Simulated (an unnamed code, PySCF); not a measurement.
C2H10GeN2, singlet, at a GFN2-xTB geometry, with bond 7-2 at 2.4 times its length. Base run: CASSCF(2,3)/STO-3G in PySCF.

The PySCF input:
```python
from pyscf import gto, scf, mcscf
import numpy

mol = gto.M(
    atom='''
Ge   -0.38508927    0.09269134   -0.21092093
N    -0.74543404   -1.60659487    0.33775935
N    -1.74351280    1.03508380    0.55063318
C     1.47598041    0.53294968    0.36497575
C     2.54460537   -0.27658776   -0.35498355
H    -0.56391746    0.33518471   -1.70656304
H     0.70021597   -3.35255282   -0.51744986
H    -1.70355497   -1.89825351    0.20559655
H    -1.89074543    0.84054729    1.53137448
H    -1.72207629    2.03718968    0.42948294
H     1.54853852    0.36221686    1.44051574
H     1.65599022    1.59685473    0.19903091
H     2.47039186   -0.13671551   -1.43193959
H     3.54039577    0.03026508   -0.03717853
H     2.43002739   -1.33692882   -0.14097261
''',
    basis='sto-3g',
    verbose=4,
)

mf = scf.RHF(mol)
mf.kernel()
mc = mcscf.CASSCF(mf, 3, 2)
mc.fix_spin_(ss=0.0)
mc.kernel()
occ = numpy.linalg.eigvalsh(mc.fcisolver.make_rdm1(mc.ci, mc.ncas, mc.nelecas))[::-1]
ss = mc.fcisolver.spin_square(mc.ci, mc.ncas, mc.nelecas)[0]
print('natural occupations', occ.round(4), ' <S^2>', round(ss, 4))
```

Programs used: unnamed code, PySCF; a row that names a program was run with it.

Each row names what was changed in the base input (with any setting that the change needs).

| change | ΔE vs base (kcal/mol) | natural occupations | <S^2> of the state |
|---|---|---|---|
| base | 0.000 | 1.23 0.77 0.00 | 0.00 |
| solver = newton | 0.002 | 1.23 0.77 0.00 | 0.00 |
| active space = 4 electrons, 4 orbitals | ___ | ___ | 0.00 |
| code = unnamed; correction = SC-NEVPT2, all electrons | -134.6 | - | - |
| conv_tol = 1e-5 | 0.002 | 1.23 0.77 0.00 | 0.00 |
| orbitals = fixed (CASCI); correction = SC-NEVPT2 | ___ | 1.28 0.72 0.00 | 0.00 |
| orbitals = fixed (CASCI) | ___ | 1.28 0.72 0.00 | 0.00 |
| start = MP2 natural orbitals | 0.000 | 1.23 0.77 0.00 | 0.00 |
| state_average = 2 states | 0.135 | - | - |
| correction = SC-NEVPT2 | -134.9 | 1.23 0.77 0.00 | 0.00 |
| fix_spin_ = off | 0.000 | 1.23 0.77 0.00 | 0.00 |

**Question.** Complete the blanks.

**Answer.** 
- active space = 4 electrons, 4 orbitals, ΔE vs base (kcal/mol): -8.11
- active space = 4 electrons, 4 orbitals, natural occupations: 1.98 1.23 0.77 0.02
- orbitals = fixed (CASCI); correction = SC-NEVPT2, ΔE vs base (kcal/mol): -131.8
- orbitals = fixed (CASCI), ΔE vs base (kcal/mol): 12.73

Active orbitals are taken around the Fermi level unless the row says otherwise; CASSCF can end in different local minima, and two programs can end on different orbitals. State-averaged rows give the lowest state.

The unnamed code warned in this series: the state or the total is in doubt.
